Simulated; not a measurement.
Fm I, 100 electrons, occupied as [Rn] 5f11.5 7s2 7p0.5 (fractional occupations, a model configuration). Method: Dirac Kohn-Sham, PBE, spin-unpolarised, spherical densities, point nucleus; open shells fill j = l - 1/2 first; computed with a radial shooting solver on a logarithmic mesh with Libxc functionals.

Normalised radial functions P(r) = r R(r) (large component), r in bohr:

| r | 6p1/2 | 5f5/2 | 7p3/2 |
|---|---|---|---|
| 0.0007001 | 0.0139 | 0.0000 | 0.0002 |
| 0.0008282 | 0.0159 | 0.0000 | 0.0003 |
| 0.0009797 | 0.0182 | 0.0000 | 0.0003 |
| 0.001168 | 0.0210 | 0.0000 | 0.0005 |
| 0.001382 | 0.0242 | 0.0000 | 0.0006 |
| 0.001635 | 0.0280 | 0.0000 | 0.0009 |
| 0.001934 | 0.0324 | 0.0000 | 0.0012 |
| 0.002288 | 0.0377 | 0.0000 | 0.0016 |
| 0.002706 | 0.0439 | 0.0000 | 0.0021 |
| 0.003201 | 0.0513 | 0.0000 | 0.0028 |
| 0.003787 | 0.0600 | 0.0000 | 0.0037 |
| 0.00448 | 0.0701 | 0.0000 | 0.0049 |
| 0.005342 | 0.0826 | 0.0000 | 0.0065 |
| 0.006319 | 0.0962 | 0.0001 | 0.0084 |
| 0.007475 | 0.1117 | 0.0001 | 0.0108 |
| 0.008842 | 0.1286 | 0.0002 | 0.0137 |
| 0.01046 | 0.1464 | 0.0003 | 0.0172 |
| 0.01237 | 0.1641 | 0.0006 | 0.0212 |
| 0.01464 | 0.1800 | 0.0010 | 0.0255 |
| 0.01731 | 0.1916 | 0.0018 | 0.0299 |
| 0.02048 | 0.1957 | 0.0032 | 0.0338 |
| 0.02442 | 0.1874 | 0.0057 | 0.0367 |
| 0.02889 | 0.1629 | 0.0097 | 0.0373 |
| 0.03418 | 0.1186 | 0.0164 | 0.0346 |
| 0.04043 | 0.0528 | 0.0273 | 0.0275 |
| 0.04782 | -0.0313 | 0.0443 | 0.0156 |
| 0.05657 | -0.1244 | 0.0702 | -0.0009 |
| 0.06692 | -0.2092 | 0.1081 | -0.0200 |
| 0.07917 | -0.2619 | 0.1607 | -0.0379 |
| 0.09365 | -0.2572 | 0.2297 | -0.0494 |
| 0.1117 | -0.1725 | 0.3173 | -0.0484 |
| 0.1321 | -0.0203 | 0.4081 | -0.0314 |
| 0.1563 | 0.1655 | 0.4908 | -0.0004 |
| 0.1848 | 0.3204 | 0.5437 | 0.0362 |
| 0.2187 | 0.3708 | 0.5405 | 0.0642 |
| 0.2587 | 0.2687 | 0.4576 | 0.0690 |
| 0.306 | 0.0261 | 0.2832 | 0.0430 |
| 0.362 | -0.2724 | 0.0254 | -0.0082 |
| 0.4282 | -0.4956 | -0.2839 | -0.0646 |
| 0.5106 | -0.5198 | -0.6082 | -0.1005 |
| 0.604 | -0.2994 | -0.8591 | -0.0915 |
| 0.7145 | 0.0953 | -1.0082 | -0.0376 |
| 0.8452 | 0.5270 | -1.0411 | 0.0433 |
| 0.9998 | 0.8564 | -0.9736 | 0.1217 |
| 1.183 | 1.0026 | -0.8396 | 0.1700 |
| 1.399 | 0.9620 | -0.6753 | 0.1713 |
| 1.655 | 0.7895 | -0.5102 | 0.1228 |
| 1.958 | 0.5632 | -0.3634 | 0.0337 |
| 2.334 | 0.3413 | -0.2396 | -0.0853 |
| 2.762 | 0.1831 | -0.1520 | -0.2048 |
| 3.267 | 0.0845 | -0.0910 | -0.3129 |
| 3.864 | 0.0329 | -0.0510 | -0.3943 |
| 4.571 | 0.0105 | -0.0263 | -0.4364 |
| 5.407 | 0.0027 | -0.0123 | -0.4343 |
| 6.397 | 0.0005 | -0.0051 | -0.3946 |
| 7.567 | 0.0001 | -0.0018 | -0.3288 |
| 8.951 | 0.0000 | -0.0006 | -0.2497 |
| 10.67 | 0.0000 | -0.0001 | -0.1669 |
| 12.63 | 0.0000 | 0.0000 | -0.1006 |
| 14.94 | 0.0000 | 0.0000 | -0.0533 |
| 17.67 | 0.0000 | 0.0000 | -0.0245 |
| 20.9 | 0.0000 | 0.0000 | -0.0096 |

6p1/2: eigenvalue -39.176 eV, 4 radial nodes at r = 0.0451, 0.135, 0.311, 0.689 bohr, <r> = 1.39 bohr, 90 % of the charge inside 2.01 bohr. 5f5/2: eigenvalue -9.136 eV, 1 radial node at r = 0.367 bohr, <r> = 1.08 bohr, 90 % of the charge inside 1.73 bohr. 7p3/2 (empty): eigenvalue -1.110 eV, 5 radial nodes at r = 0.0561, 0.157, 0.353, 0.775, 2.06 bohr, <r> = 6.18 bohr, 90 % of the charge inside 9.43 bohr.

Timing: the calculation behind this took 0.28 s on one thread (processor not recorded).
